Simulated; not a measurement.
B3LYP has the VWN-RPA correlation part, as in Gaussian. 

## SSi28H36 (central Si replaced) (charge 0, multiplicity 1)

Calculation: B3LYP-D3(BJ)/def2-SVP // PBE-D3(BJ)/def2-SVP.

The HOMO is -6.33 eV and the dipole moment is 1.49 D. The LUMO is -2.01 eV and the HOMO–LUMO gap is 4.32 eV. The total energy comes out as -8524.0985 Ha and the cost is about 10 core-minutes (a rough figure).

Bonded distances (Å): S1–Si4 2.184, S1–Si5 2.185, Si2–Si3 2.450, Si2–Si6 2.362, Si2–Si8 2.365, Si2–Si11 2.394, Si3–Si7 2.365, Si3–Si9 2.362, Si3–Si12 2.393, Si4–Si10 2.412, Si4–Si14 2.343, Si4–Si15 2.343, Si5–Si13 2.413, Si5–Si16 2.343, Si5–Si17 2.342, Si6–Si18 2.351, Si6–Si20 2.367, Si6–H30 1.509, Si7–Si18 2.351, Si7–Si21 2.365, Si7–H31 1.510, Si8–Si19 2.350, Si8–Si22 2.363, Si8–H32 1.509, Si9–Si19 2.351, Si9–Si23 2.366, Si9–H33 1.509, Si10–Si20 2.371, Si10–Si21 2.393, Si10–H34 1.517, Si11–Si24 2.372, Si11–Si25 2.383, Si11–H35 1.523, Si12–Si26 2.384, Si12–Si27 2.372, Si12–H36 1.523, Si13–Si22 2.393, Si13–Si23 2.371, Si13–H37 1.517, Si14–Si24 2.358, Si14–Si28 2.363, Si14–H38 1.510, Si15–Si26 2.350, Si15–Si29 2.360, Si15–H39 1.510, Si16–Si25 2.348, Si16–Si28 2.360, Si16–H40 1.509, Si17–Si27 2.357, Si17–Si29 2.363, Si17–H41 1.510, Si18–H42 1.508, Si18–H43 1.507, Si19–H44 1.507, Si19–H45 1.508, Si20–H46 1.512, Si20–H47 1.503, Si21–H48 1.512, Si21–H49 1.503, Si22–H50 1.511, Si22–H51 1.503, Si23–H52 1.512, Si23–H53 1.503, Si24–H54 1.502, Si24–H55 1.511, Si25–H56 1.503, Si25–H57 1.510, Si26–H58 1.503, Si26–H59 1.511, Si27–H60 1.502, Si27–H61 1.511, Si28–H62 1.510, Si28–H63 1.507, Si29–H64 1.507, Si29–H65 1.510. Angles (°): Si4–S1–Si5 128.4, Si3–Si2–Si6 105.6, Si3–Si2–Si8 100.7, Si3–Si2–Si11 138.8, Si6–Si2–Si8 110.0, Si6–Si2–Si11 99.7, Si8–Si2–Si11 100.5, Si2–Si3–Si7 100.7, Si2–Si3–Si9 105.6, Si2–Si3–Si12 138.3, Si7–Si3–Si9 110.3, Si7–Si3–Si12 100.4, Si9–Si3–Si12 100.1, S1–Si4–Si10 103.4, S1–Si4–Si14 100.1, S1–Si4–Si15 101.6, Si10–Si4–Si14 112.7, Si10–Si4–Si15 111.4, Si14–Si4–Si15 124.0, S1–Si5–Si13 104.2, S1–Si5–Si16 102.1, S1–Si5–Si17 100.5, Si13–Si5–Si16 111.2, Si13–Si5–Si17 112.5, Si16–Si5–Si17 123.1, Si2–Si6–Si18 102.2, Si2–Si6–Si20 111.9, Si2–Si6–H30 110.4, Si18–Si6–Si20 106.3, Si18–Si6–H30 114.7, Si20–Si6–H30 110.9, Si3–Si7–Si18 109.0, Si3–Si7–Si21 100.6, Si3–Si7–H31 113.5, Si18–Si7–Si21 108.1, Si18–Si7–H31 115.6, Si21–Si7–H31 108.9, Si2–Si8–Si19 109.1, Si2–Si8–Si22 99.8, Si2–Si8–H32 113.7, Si19–Si8–Si22 108.2, Si19–Si8–H32 115.6, Si22–Si8–H32 109.2, Si3–Si9–Si19 102.3, Si3–Si9–Si23 111.1, Si3–Si9–H33 110.7, Si19–Si9–Si23 106.5, Si19–Si9–H33 114.7, Si23–Si9–H33 111.1, Si4–Si10–Si20 118.7, Si4–Si10–Si21 130.4, Si4–Si10–H34 100.2, Si20–Si10–Si21 94.7, Si20–Si10–H34 105.8, Si21–Si10–H34 104.7, Si2–Si11–Si24 118.8, Si2–Si11–Si25 133.5, Si2–Si11–H35 100.1, Si24–Si11–Si25 95.0, Si24–Si11–H35 102.6, Si25–Si11–H35 102.5, Si3–Si12–Si26 133.4, Si3–Si12–Si27 119.0, Si3–Si12–H36 100.2, Si26–Si12–Si27 94.9, Si26–Si12–H36 102.4, Si27–Si12–H36 102.6, Si5–Si13–Si22 130.7, Si5–Si13–Si23 119.0, Si5–Si13–H37 99.7, Si22–Si13–Si23 94.7, Si22–Si13–H37 104.7, Si23–Si13–H37 105.6, Si4–Si14–Si24 107.4, Si4–Si14–Si28 105.4, Si4–Si14–H38 113.5, Si24–Si14–Si28 107.6, Si24–Si14–H38 112.1, Si28–Si14–H38 110.3, Si4–Si15–Si26 97.6, Si4–Si15–Si29 112.5, Si4–Si15–H39 113.6, Si26–Si15–Si29 109.5, Si26–Si15–H39 111.0, Si29–Si15–H39 111.8, Si5–Si16–Si25 97.3, Si5–Si16–Si28 112.3, Si5–Si16–H40 113.3, Si25–Si16–Si28 109.9, Si25–Si16–H40 111.3, Si28–Si16–H40 111.8, Si5–Si17–Si27 107.3, Si5–Si17–Si29 105.5, Si5–Si17–H41 113.3, Si27–Si17–Si29 107.8, Si27–Si17–H41 112.3, Si29–Si17–H41 110.4, Si6–Si18–Si7 98.3, Si6–Si18–H42 113.5, Si6–Si18–H43 111.4, Si7–Si18–H42 112.0, Si7–Si18–H43 111.9, H42–Si18–H43 109.4, Si8–Si19–Si9 98.5, Si8–Si19–H44 111.8, Si8–Si19–H45 112.1, Si9–Si19–H44 111.2, Si9–Si19–H45 113.5, H44–Si19–H45 109.4, Si6–Si20–Si10 110.8, Si6–Si20–H46 107.2, Si6–Si20–H47 113.5, Si10–Si20–H46 103.0, Si10–Si20–H47 114.7, H46–Si20–H47 106.9, Si7–Si21–Si10 113.4, Si7–Si21–H48 110.5, Si7–Si21–H49 108.9, Si10–Si21–H48 101.3, Si10–Si21–H49 115.2, H48–Si21–H49 107.1, Si8–Si22–Si13 112.9, Si8–Si22–H50 110.9, Si8–Si22–H51 109.0, Si13–Si22–H50 101.5, Si13–Si22–H51 115.1, H50–Si22–H51 107.1, Si9–Si23–Si13 110.6, Si9–Si23–H52 107.4, Si9–Si23–H53 113.5, Si13–Si23–H52 103.0, Si13–Si23–H53 114.6, H52–Si23–H53 106.9, Si11–Si24–Si14 113.4, Si11–Si24–H54 114.1, Si11–Si24–H55 104.9, Si14–Si24–H54 110.8, Si14–Si24–H55 106.2, H54–Si24–H55 106.8, Si11–Si25–Si16 111.5, Si11–Si25–H56 116.8, Si11–Si25–H57 103.2, Si16–Si25–H56 107.2, Si16–Si25–H57 110.5, H56–Si25–H57 107.5, Si12–Si26–Si15 112.0, Si12–Si26–H58 116.9, Si12–Si26–H59 103.0, Si15–Si26–H58 107.3, Si15–Si26–H59 110.0, H58–Si26–H59 107.4, Si12–Si27–Si17 112.9, Si12–Si27–H60 114.2, Si12–Si27–H61 105.0, Si17–Si27–H60 110.8, Si17–Si27–H61 106.5, H60–Si27–H61 106.9, Si14–Si28–Si16 110.7, Si14–Si28–H62 108.4, Si14–Si28–H63 111.0, Si16–Si28–H62 106.7, Si16–Si28–H63 111.9, H62–Si28–H63 108.0, Si15–Si29–Si17 110.8, Si15–Si29–H64 112.0, Si15–Si29–H65 106.5, Si17–Si29–H64 110.9, Si17–Si29–H65 108.4, H64–Si29–H65 108.0.
Charge 0, spin multiplicity 1.
